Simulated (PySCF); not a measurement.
Molecule: SMILES C=N[SiH2]C#N, C2H4N2Si.

Geometry:
| atom | x (Å) | y (Å) | z (Å) |
| --- | --- | --- | --- |
| C1 | -1.853 | -0.308 | -0.376 |
| N2 | -0.696 | -0.031 | -0.797 |
| Si3 | 0.558 | 0.746 | 0.136 |
| C4 | 1.963 | -0.465 | 0.245 |
| N5 | 2.842 | -1.217 | 0.334 |
| H6 | -2.584 | -0.801 | -1.043 |
| H7 | -2.224 | -0.088 | 0.649 |
| H8 | 1.054 | 1.939 | -0.595 |
| H9 | 0.168 | 1.090 | 1.538 |

Spin–spin couplings on one PBE0-D3(BJ)/def2-SVP geometry, PySCF 2.14.0 with density-fitted response routines, gas phase, non-relativistic, equivalent pairs averaged; isotopes 29Si, 1H, 13C, 15N; functional B3LYP.

Q: How do the couplings (Hz) change with the basis set? Times are CPU seconds on shared hosts with different chips, so compare them loosely. Far from the basis limit: pcJ-0, 6-31G*, def2-TZVP, cc-pVTZ.

A: 
| basis set | functions | 1J(Si3,H8) | 1J(C1,H6) | 1J(C1,H7) | 1J(Si3,C4) | 1J(N2,Si3) | 1J(C1,N2) | 1J(C4,N5) | core-s |
| --- | --- | --- | --- | --- | --- | --- | --- | --- | --- |
| pcJ-0 | 81 | -244.1 | 164.7 | 146.1 | -75.7 | -16.7 | 3.8 | 2.8 | 9 |
| 6-31G* | 82 | -206.9 | 181.1 | 166.1 | -78.9 | 2.9 | -13.5 | -15.6 | 17 |
| pcJ-1 | 179 | -251.9 | 189.9 | 168.1 | -84.3 | -7.0 | -6.9 | -14.6 | 17 |
| def2-TZVP | 185 | -199.9 | 179.6 | 160.0 | -67.9 | -6.4 | -5.1 | -11.4 | 27 |
| cc-pVTZ | 210 | -185.4 | 172.2 | 153.1 | -72.1 | -6.1 | -11.5 | -44.6 | 31 |

The Fermi-contact term samples the wavefunction at the nucleus, which is why sets with added tight s functions (names with J) are made for couplings.

Hardware used for the timed runs behind this: one thread of Arm Neoverse N1 or Arm Neoverse V1 (where recorded). Some machines were shared with other jobs.
